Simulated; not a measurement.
# Molecular dynamics of ClH₅OSi₂

input.yaml

```yaml
crystal:
  periodic: [false, false, false]
  atoms:
    - { symbol: Si, position_ang: [0.028505, 0.022924, -0.157998] }
    - { symbol: Cl, position_ang: [-0.583703, -0.526031, 1.791095] }
    - { symbol: H, position_ang: [1.451292, 0.268629, -0.104167] }
    - { symbol: O, position_ang: [-0.709808, 1.434405, -0.647945] }
    - { symbol: Si, position_ang: [-2.396544, 1.446898, -0.904479] }
    - { symbol: H, position_ang: [-3.117956, 1.342385, 0.346075] }
    - { symbol: H, position_ang: [-2.687547, 2.710242, -1.539464] }
    - { symbol: H, position_ang: [-2.793209, 0.354303, -1.770197] }
    - { symbol: H, position_ang: [-0.294531, -1.120855, -0.990921] }
basis:
  gaussian: { orbitals: STO-3G }
hamiltonian:
  xc: pbe0
md:
  timestep: 0.5
  n_steps: 250
  ensemble: nve
  temperature: 500.0
  initial_velocities: maxwell_boltzmann
  seed: 119584
```

Run as:

```bash
$ dft run input.yaml --threads 1 --pin off --max-ram 2048MiB --backend cpu --events-out ev --progress --plain --runs-dir out
```

It starts from a relaxed structure.

Output, in part (one step line in 5, the closing report, with atoms numbered from 0):

```
md step     0: t =     0.00 fs  T =   500.0 K  F+E_penalty+E_count = -30049.20971452 eV  E_kin = 0.452410 eV  conserved = -30048.75730452 eV  (19 SCF iters)
md step     5: t =     2.50 fs  T =   381.3 K  F+E_penalty+E_count = -30049.10119622 eV  E_kin = 0.344978 eV  conserved = -30048.75621805 eV  (21 SCF iters)
md step    10: t =     5.00 fs  T =   296.9 K  F+E_penalty+E_count = -30049.02549397 eV  E_kin = 0.268674 eV  conserved = -30048.75681984 eV  (21 SCF iters)
md step    15: t =     7.50 fs  T =   163.3 K  F+E_penalty+E_count = -30048.90404069 eV  E_kin = 0.147793 eV  conserved = -30048.75624808 eV  (19 SCF iters)
md step    20: t =    10.00 fs  T =   126.3 K  F+E_penalty+E_count = -30048.87033618 eV  E_kin = 0.114305 eV  conserved = -30048.75603146 eV  (19 SCF iters)
md step    25: t =    12.50 fs  T =   242.6 K  F+E_penalty+E_count = -30048.97653734 eV  E_kin = 0.219538 eV  conserved = -30048.75699966 eV  (21 SCF iters)
md step    30: t =    15.00 fs  T =   248.7 K  F+E_penalty+E_count = -30048.98122214 eV  E_kin = 0.225068 eV  conserved = -30048.75615404 eV  (21 SCF iters)
md step    35: t =    17.50 fs  T =   315.5 K  F+E_penalty+E_count = -30049.04248391 eV  E_kin = 0.285489 eV  conserved = -30048.75699512 eV  (21 SCF iters)
md step    40: t =    20.00 fs  T =   263.0 K  F+E_penalty+E_count = -30048.99440445 eV  E_kin = 0.238001 eV  conserved = -30048.75640380 eV  (21 SCF iters)
md step    45: t =    22.50 fs  T =   238.3 K  F+E_penalty+E_count = -30048.97172800 eV  E_kin = 0.215591 eV  conserved = -30048.75613707 eV  (19 SCF iters)
md step    50: t =    25.00 fs  T =   322.4 K  F+E_penalty+E_count = -30049.04876441 eV  E_kin = 0.291753 eV  conserved = -30048.75701146 eV  (21 SCF iters)
md step    55: t =    27.50 fs  T =   291.8 K  F+E_penalty+E_count = -30049.02013041 eV  E_kin = 0.264043 eV  conserved = -30048.75608746 eV  (19 SCF iters)
md step    60: t =    30.00 fs  T =   351.8 K  F+E_penalty+E_count = -30049.07539046 eV  E_kin = 0.318331 eV  conserved = -30048.75705993 eV  (22 SCF iters)
md step    65: t =    32.50 fs  T =   274.5 K  F+E_penalty+E_count = -30049.00498208 eV  E_kin = 0.248413 eV  conserved = -30048.75656922 eV  (23 SCF iters)
md step    70: t =    35.00 fs  T =   167.0 K  F+E_penalty+E_count = -30048.90718207 eV  E_kin = 0.151089 eV  conserved = -30048.75609345 eV  (20 SCF iters)
md step    75: t =    37.50 fs  T =   186.4 K  F+E_penalty+E_count = -30048.92553209 eV  E_kin = 0.168664 eV  conserved = -30048.75686764 eV  (20 SCF iters)
md step    80: t =    40.00 fs  T =   144.9 K  F+E_penalty+E_count = -30048.88708626 eV  E_kin = 0.131103 eV  conserved = -30048.75598311 eV  (19 SCF iters)
md step    85: t =    42.50 fs  T =   248.9 K  F+E_penalty+E_count = -30048.98212758 eV  E_kin = 0.225235 eV  conserved = -30048.75689209 eV  (23 SCF iters)
md step    90: t =    45.00 fs  T =   274.0 K  F+E_penalty+E_count = -30049.00458995 eV  E_kin = 0.247931 eV  conserved = -30048.75665862 eV  (22 SCF iters)
md step    95: t =    47.50 fs  T =   232.1 K  F+E_penalty+E_count = -30048.96620668 eV  E_kin = 0.209974 eV  conserved = -30048.75623295 eV  (20 SCF iters)
md step   100: t =    50.00 fs  T =   256.6 K  F+E_penalty+E_count = -30048.98904835 eV  E_kin = 0.232147 eV  conserved = -30048.75690101 eV  (22 SCF iters)
md step   105: t =    52.50 fs  T =   189.8 K  F+E_penalty+E_count = -30048.92777571 eV  E_kin = 0.171739 eV  conserved = -30048.75603663 eV  (19 SCF iters)
md step   110: t =    55.00 fs  T =   256.3 K  F+E_penalty+E_count = -30048.98863342 eV  E_kin = 0.231924 eV  conserved = -30048.75670935 eV  (19 SCF iters)
md step   115: t =    57.50 fs  T =   303.7 K  F+E_penalty+E_count = -30049.03136027 eV  E_kin = 0.274766 eV  conserved = -30048.75659394 eV  (21 SCF iters)
md step   120: t =    60.00 fs  T =   308.0 K  F+E_penalty+E_count = -30049.03500726 eV  E_kin = 0.278655 eV  conserved = -30048.75635273 eV  (18 SCF iters)
md step   125: t =    62.50 fs  T =   334.7 K  F+E_penalty+E_count = -30049.05986130 eV  E_kin = 0.302853 eV  conserved = -30048.75700831 eV  (21 SCF iters)
md step   130: t =    65.00 fs  T =   222.4 K  F+E_penalty+E_count = -30048.95739282 eV  E_kin = 0.201243 eV  conserved = -30048.75614955 eV  (18 SCF iters)
md step   135: t =    67.50 fs  T =   211.5 K  F+E_penalty+E_count = -30048.94804604 eV  E_kin = 0.191388 eV  conserved = -30048.75665786 eV  (18 SCF iters)
md step   140: t =    70.00 fs  T =   203.2 K  F+E_penalty+E_count = -30048.94040400 eV  E_kin = 0.183891 eV  conserved = -30048.75651348 eV  (20 SCF iters)
md step   145: t =    72.50 fs  T =   195.4 K  F+E_penalty+E_count = -30048.93302230 eV  E_kin = 0.176771 eV  conserved = -30048.75625136 eV  (19 SCF iters)
md step   150: t =    75.00 fs  T =   259.9 K  F+E_penalty+E_count = -30048.99213797 eV  E_kin = 0.235182 eV  conserved = -30048.75695562 eV  (21 SCF iters)
md step   155: t =    77.50 fs  T =   204.3 K  F+E_penalty+E_count = -30048.94110327 eV  E_kin = 0.184855 eV  conserved = -30048.75624820 eV  (19 SCF iters)
md step   160: t =    80.00 fs  T =   219.5 K  F+E_penalty+E_count = -30048.95529959 eV  E_kin = 0.198651 eV  conserved = -30048.75664856 eV  (18 SCF iters)
md step   165: t =    82.50 fs  T =   228.4 K  F+E_penalty+E_count = -30048.96318894 eV  E_kin = 0.206629 eV  conserved = -30048.75655998 eV  (21 SCF iters)
md step   170: t =    85.00 fs  T =   221.4 K  F+E_penalty+E_count = -30048.95656342 eV  E_kin = 0.200363 eV  conserved = -30048.75620086 eV  (18 SCF iters)
md step   175: t =    87.50 fs  T =   301.9 K  F+E_penalty+E_count = -30049.03001739 eV  E_kin = 0.273129 eV  conserved = -30048.75688798 eV  (21 SCF iters)
md step   180: t =    90.00 fs  T =   271.5 K  F+E_penalty+E_count = -30049.00206646 eV  E_kin = 0.245621 eV  conserved = -30048.75644531 eV  (18 SCF iters)
md step   185: t =    92.50 fs  T =   251.0 K  F+E_penalty+E_count = -30048.98377421 eV  E_kin = 0.227134 eV  conserved = -30048.75664022 eV  (19 SCF iters)
md step   190: t =    95.00 fs  T =   211.3 K  F+E_penalty+E_count = -30048.94778408 eV  E_kin = 0.191156 eV  conserved = -30048.75662825 eV  (21 SCF iters)
md step   195: t =    97.50 fs  T =   142.9 K  F+E_penalty+E_count = -30048.88534369 eV  E_kin = 0.129254 eV  conserved = -30048.75608954 eV  (20 SCF iters)
md step   200: t =   100.00 fs  T =   212.1 K  F+E_penalty+E_count = -30048.94862393 eV  E_kin = 0.191944 eV  conserved = -30048.75667964 eV  (20 SCF iters)
md step   205: t =   102.50 fs  T =   242.7 K  F+E_penalty+E_count = -30048.97616350 eV  E_kin = 0.219603 eV  conserved = -30048.75656040 eV  (21 SCF iters)
md step   210: t =   105.00 fs  T =   251.3 K  F+E_penalty+E_count = -30048.98401157 eV  E_kin = 0.227388 eV  conserved = -30048.75662319 eV  (18 SCF iters)
md step   215: t =   107.50 fs  T =   227.9 K  F+E_penalty+E_count = -30048.96288335 eV  E_kin = 0.206185 eV  conserved = -30048.75669879 eV  (21 SCF iters)
md step   220: t =   110.00 fs  T =   146.7 K  F+E_penalty+E_count = -30048.88892505 eV  E_kin = 0.132757 eV  conserved = -30048.75616850 eV  (18 SCF iters)
md step   225: t =   112.50 fs  T =   176.2 K  F+E_penalty+E_count = -30048.91594917 eV  E_kin = 0.159459 eV  conserved = -30048.75649014 eV  (19 SCF iters)
md step   230: t =   115.00 fs  T =   231.9 K  F+E_penalty+E_count = -30048.96621030 eV  E_kin = 0.209784 eV  conserved = -30048.75642581 eV  (19 SCF iters)
md step   235: t =   117.50 fs  T =   328.4 K  F+E_penalty+E_count = -30049.05369263 eV  E_kin = 0.297126 eV  conserved = -30048.75656705 eV  (21 SCF iters)
md step   240: t =   120.00 fs  T =   408.2 K  F+E_penalty+E_count = -30049.12628153 eV  E_kin = 0.369347 eV  conserved = -30048.75693447 eV  (21 SCF iters)
md step   245: t =   122.50 fs  T =   344.5 K  F+E_penalty+E_count = -30049.06822591 eV  E_kin = 0.311754 eV  conserved = -30048.75647175 eV  (22 SCF iters)
md step   250: t =   125.00 fs  T =   277.4 K  F+E_penalty+E_count = -30049.00763775 eV  E_kin = 0.251019 eV  conserved = -30048.75661890 eV  (20 SCF iters)
Total energy: -30049.00765339 eV, -1104.2806633133 hartree
Atom 0 at     0.008344     0.003906    -0.127758 Å, force     1.923186    -0.091788    -1.880589 eV/Å
Atom 1 at    -0.588330    -0.484909     1.771616 Å, force    -0.439965    -0.289880     1.227596 eV/Å
Atom 2 at     1.463800     0.281296    -0.114388 Å, force    -0.853354    -0.178081     0.180291 eV/Å
Atom 3 at    -0.674660     1.412808    -0.713730 Å, force    -0.743711    -0.067721    -0.008039 eV/Å
Atom 4 at    -2.388028     1.426524    -0.875875 Å, force    -0.258803     0.531198    -0.485767 eV/Å
Atom 5 at    -3.051641     0.615420     0.107217 Å, force    -0.041000    -0.147104     0.216868 eV/Å
Atom 6 at    -2.849224     2.786523    -0.801857 Å, force     0.213112     0.229424     0.422949 eV/Å
Atom 7 at    -2.869050     1.053426    -2.186904 Å, force     0.383387    -0.477724    -0.089044 eV/Å
Atom 8 at    -0.206515    -1.187830    -0.973061 Å, force    -0.182853     0.491676     0.415734 eV/Å
Dipole moment:    -0.034819     0.039442    -0.469253 e Å
```

All steps were run. The conserved energy stayed within 0.16 meV per atom of its start (net change 0.076 meV per atom), so the integration is sound. Over the second half the temperature averaged 0.48 of the 500 K drawn at the start: a run that starts near a minimum puts about half its kinetic energy into the potential. A run of 0.12 ps of so small a system gives no equilibrium averages. Limits of this set-up: minimal basis.

The same pairs are bonded in the first frame and the last. Pairs count as bonded within 1.25 times the sum of covalent radii (0.12 Å more for H–H).

Last frame:

```xyz
9
Properties=species:S:1:pos:R:3
Si 0.008 0.004 -0.128
Cl -0.588 -0.485 1.772
H 1.464 0.281 -0.114
O -0.675 1.413 -0.714
Si -2.388 1.427 -0.876
H -3.052 0.615 0.107
H -2.849 2.787 -0.802
H -2.869 1.053 -2.187
H -0.206 -1.188 -0.973
```

Time of the run: 7 min on 1 thread of Intel(R) Xeon(R) Platinum 8488C (Sapphire Rapids) (shared host), peak memory 0.12 GiB.
